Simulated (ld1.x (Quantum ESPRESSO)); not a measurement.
# LDA (PZ) PAW dataset for Zr, scalar-relativistic all-electron reference.

ld1.x (Quantum ESPRESSO) 7.5 was run on this input:

```
&input
   title='Zr', zed=40., rel=1, dft='PZ', iswitch=3,
   config='[Kr] 4d2 5s2 5p0',
   nld=3, rlderiv=4.25, eminld=-2.0, emaxld=5.0, deld=0.02
 /
 &inputp
   pseudotype=3, lpaw=.true., tm=.true., lloc=-1, rcloc=3.35,
   nlcc=.true., new_core_ps=.true., rcore=1.85,
   which_augfun='PSQ', rmatch_augfun_nc=.true.,
   file_pseudopw='Zr.UPF', file_wfcaegen='ae.wfc', file_wfcncgen='nc.wfc', file_beta='beta', file_chi='chi', file_wfcusgen='us.wfc'
 /
6
5S  1  0   2.00   0.00  3.00  3.15  0.0
5S  1  0   0.00   1.00  3.00  3.15  0.0
5P  2  1   0.00   0.00  3.55  3.90  0.0
5P  2  1   0.00   3.95  3.55  3.90  0.0
4D  3  2   2.00   0.00  2.10  2.45  0.0
4D  3  2   0.00   1.45  2.10  2.45  0.0
 &test
   configts(1)='4d2 5s2 5p0'
 /
```

Command:

```bash
ld1.x < Zr.in > Zr.out
```

The program printed (shortened: banner, matrices, multipoles, cross overlaps and the repeated all-electron block are left out):

```
[... start of the log left out ...]
     s(4S/4S) =  1.000000  <r> =   1.2117  <r2> =    1.6673  r(max) =   1.0764
     s(4P/4P) =  1.000000  <r> =   1.3690  <r2> =    2.1551  r(max) =   1.1748
     s(3D/3D) =  1.000000  <r> =   0.4528  <r2> =    0.2481  r(max) =   0.3451
     s(4D/4D) =  1.000000  <r> =   2.2967  <r2> =    6.6053  r(max) =   1.6058
     s(5S/5S) =  1.000000  <r> =   3.6937  <r2> =   15.5874  r(max) =   3.1147
     s(5P/5P) =  1.000000  <r> =   5.0663  <r2> =   29.7732  r(max) =   4.1521

     ------------------------ End of All-electron run ------------------------

     --------------------- Generating PAW atomic setup --------------------

      Generating local potential from pseudized AE potential:
      Matching radius rcloc =   3.3500

      Local pseudo, rcloc= 3.357 Estimated cut-off energy=     2.16 Ry

      Computing core charge for nlcc:

       r > 1.87 : true rho core
      Core charge pseudized with two Bessel functions
      Integrated core pseudo-charge :  10.61
      Wfc-us  5S rcutus= 3.115  Estimated cut-off energy=     4.58 Ry
      Wfc-us  5S rcutus= 3.115  Estimated cut-off energy=     7.22 Ry
      Wfc-us  5P rcutus= 3.901  Estimated cut-off energy=     4.86 Ry
      Wfc-us  5P rcutus= 3.901  Estimated cut-off energy=     6.79 Ry
      Wfc-us  4D rcutus= 2.426  Estimated cut-off energy=    19.48 Ry
      Wfc-us  4D rcutus= 2.426  Estimated cut-off energy=    34.49 Ry

     Required augmentation: PSQ   radius:    3.900000

 %%%%%%%%%%%%%%%%%%%%%%%%%%%%%%%%%%%%%%%%%%%%%%%%%%%%%%%%%%%%%%%%%%%%%%%%%%%%%%
     Error in routine find_q (1):
     problem finding q
 %%%%%%%%%%%%%%%%%%%%%%%%%%%%%%%%%%%%%%%%%%%%%%%%%%%%%%%%%%%%%%%%%%%%%%%%%%%%%%

     stopping ...
```

The run stopped because no Bessel wave vectors were found for the pseudised augmentation function at its matching radius.

The run took about 0.15 s on one core of a shared server CPU.
